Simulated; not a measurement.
Values are calculated unless marked as measured or tabulated.
The francium ion Fr2+ inside a hard spherical wall (all orbitals vanish at R), configuration held at [Hg] 6p5 and not refilled when levels cross. Code: a radial shooting solver on a logarithmic mesh with Libxc functionals. Model: scalar-relativistic Kohn-Sham, PBE, spin-polarised, spherical densities, finite nucleus; open shells are filled with parallel spins first (spin-orbit coupling, left out, can overturn this in heavy ions); Fermi nuclear charge, rms radius 5.6951 fm. Eigenvalues in eV for spin up, with the zero of energy where the potential of the charges vanishes at infinity; a dash marks a level that is unbound or too diffuse for the functional's potential to be trusted. A positive occupied level is held by the wall or, in an anion where self-interaction has pushed it up, behind a barrier. The pressure on the wall is -dE/dV.

R (bohr)	E (hartree)	kinetic (hartree)	e(5p)	e(5d)	e(6s)	e(6p)	e(7s, empty)	e(6d, empty)	pressure (GPa)
free	-24247.4488	27891.370	-159.76	-73.786	-44.126	-27.160	-12.265	-11.410	0
20	-24247.4488	27891.370	-159.76	-73.786	-44.126	-27.160	-12.265	-11.410	< 0.0001
10	-24247.4488	27891.370	-159.76	-73.786	-44.126	-27.160	-12.256	-11.407	< 0.0001
8	-24247.4488	27891.371	-159.76	-73.784	-44.125	-27.158	-12.133	-11.363	0.00203
5	-24247.4244	27891.613	-159.19	-73.235	-43.683	-26.673	-7.359	-9.338	4.96
4	-24247.2423	27892.927	-156.91	-71.053	-41.913	-24.453	3.864	-4.164	63.3
3.5	-24246.8591	27895.213	-153.84	-68.153	-39.353	-20.966	17.846	2.547	236
3	-24245.7452	27900.963	-147.87	-62.599	-33.582	-12.866	45.801	16.472	952
2.5	-24242.2866	27916.748	-135.98	-51.504	-18.900	7.440	105.55	47.638	4440
1.5	-24176.1877	28156.424	-40.755	53.636	192.63	265.24	655.83	358.70	227000

Time and hardware: 10 timed runs behind this took 0.35 to 0.4 s of wall time each (median 0.38 s), on one thread (processor not recorded).
